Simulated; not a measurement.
Initial-state core-level shifts of the seaborgium ion Sg+ when its valence configuration changes from [Rn] 5f14 6d3 7s2. Method: Dirac Kohn-Sham, PBE, spin-unpolarised, spherical densities, finite nucleus; open shells are shared between the two j in proportion to 2j + 1; Fermi nuclear charge, rms radius 5.97 fm (estimated from 0.836 A^(1/3) + 0.57 fm); computed with a radial shooting solver on a logarithmic mesh with Libxc functionals. Shifts are changes of the shell-averaged eigenvalues in eV (positive: less bound); the change of the density at the nucleus, which sets a Mossbauer isomer shift, is in e/bohr^3, on a base of 2.053e+07.

valence                    2p       3s       4d       6p  density at nucleus
5f14 6d2 7s2 7p1       -3.613   -3.590   -3.583   -3.346                +221
5f12 6d3 7s2 7p2      -22.769  -23.964  -23.526  -13.065               +1672
5f14 6d1 7s2 7p2       -7.333   -7.278   -7.258   -6.710                +463
5f14 6d3 7p2           -3.569   -3.568   -3.572   -3.460               -1579
5f13 6d3 7p3          -14.608  -15.181  -14.994   -9.832               -1012
5f13 6d4 7s2           -7.396   -7.991   -7.813   -3.080                +570
5f13.5 6d3 7p2.5       -9.023   -9.302   -9.218   -6.638               -1303
5f13 6d3 7s2 7p1      -11.137  -11.710  -11.521   -6.512                +806
5f13.5 6d3 7s1 7p1.5   -7.298   -7.578   -7.492   -4.982                -422

Timing: 10 timed runs behind this took 0.27 to 0.29 s of wall time each (median 0.29 s), on one thread (processor not recorded).
